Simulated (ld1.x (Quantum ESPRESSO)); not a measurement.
Pseudopotential generation for He (Z = 2): RRKJ, PBEsol, scalar-relativistic.

The input file (ld1.x (Quantum ESPRESSO) 7.5):

```
&input
   title='He', zed=2., rel=1, dft='PBESOL', iswitch=3,
   config='[He] 2p-2',
   nld=2, rlderiv=0.60, eminld=-3.0, emaxld=5.0, deld=0.02
 /
 &inputp
   pseudotype=2, tm=.false., rho0=0.001, lloc=0,
   nlcc=.false.,
   file_pseudopw='He.UPF', file_wfcaegen='ae.wfc', file_wfcncgen='nc.wfc', file_beta='beta', file_chi='chi'
 /
2
2P  2  1  -2.00   0.15  0.45  0.45  0.0
1S  1  0   2.00   0.00  0.55  0.55  0.0
 &test
   configts(1)='1s2'
 /
```

Command:

```bash
ld1.x < He.in > He.out
```

Output (shortened: banner, matrices, multipoles, cross overlaps and the repeated all-electron block are left out):

```
Program LD1 v.7.5
     --------------------------- All-electron run ----------------------------

     He
     scalar relativistic calculation

     atomic number is  2.00
     dft =PBESOL   lsd =0 sic =0 latt =0  beta=0.20 tr2=1.0E-14
     Exchange-correlation= PBESOL
                           (   1   4  10   8   0   0   0)
     mesh = 985 r(mesh) = 100.16840 a.u. xmin = -7.00 dx = 0.01250
     1 Ry =  13.60569312 eV, c = 137.03599908

     n l     nl                  e(Ry)          e(Ha)          e(eV)
     1 0     1S 1( 2.00)        -1.1392        -0.5696       -15.4990

     final scf error:  9.1E-15 reached in  18 iterations

     Etot =      -5.715732 Ry,      -2.857866 Ha,     -77.766492 eV

     Ekin =       5.627387 Ry,       2.813693 Ha,      76.564499 eV
     Encl =     -13.361768 Ry,      -6.680884 Ha,    -181.796112 eV
     Eh   =       4.027398 Ry,       2.013699 Ha,      54.795537 eV
     Exc  =      -2.008749 Ry,      -1.004374 Ha,     -27.330416 eV

     normalization and overlap integrals

     s(1S/1S) =  1.000000  <r> =   0.9512  <r2> =    1.2669  r(max) =   0.5666

     ------------------------ End of All-electron run ------------------------

     --------------------- Generating NC pseudopotential ---------------------

      Generating local pot.: lloc=0, matching radius rcloc =   0.5500

      Wfc   2P  rcut= 0.452  Estimated cut-off energy=      814.94 Ry
      This function has    0 nodes for 0 < r <    0.452

     ------------------- End of pseudopotential generation -------------------

     Computing logarithmic derivative in   0.59937
     Computing logarithmic derivative in   0.59937
     Computing the partial wave expansion
       no projector for channel:   0
     R is outside the sphere for l=    1 j= 0.00

     ---------------------- Testing the pseudopotential ----------------------

     He
     scalar relativistic calculation

     atomic number is  2.00   valence charge is  2.00
     dft =PBESOL   lsd =0 sic =0 latt =0  beta=0.20 tr2=1.0E-14
     mesh = 985 r(mesh) = 100.16840 xmin = -7.00 dx = 0.01250

     n l     nl             e AE (Ry)        e PS (Ry)    De AE-PS (Ry)
     1 0     1S   1( 2.00)       -1.13916       -1.13920        0.00004

     eps = 4.7E-15  iter = 21

     Etot =      -5.715732 Ry,      -2.857866 Ha,     -77.766492 eV
     Etotps =    -5.713058 Ry,      -2.856529 Ha,     -77.730113 eV

     Ekin =       5.499758 Ry,       2.749879 Ha,      74.828015 eV
     Encl =     -13.231130 Ry,      -6.615565 Ha,    -180.018688 eV
     Ehrt =       4.023872 Ry,       2.011936 Ha,      54.747571 eV
     Ecxc =      -2.005558 Ry,      -1.002779 Ha,     -27.287012 eV

     ---------------------- End of pseudopotential test ----------------------
```

Generation and configuration tests took about 0.41 s on one core of a shared server CPU.
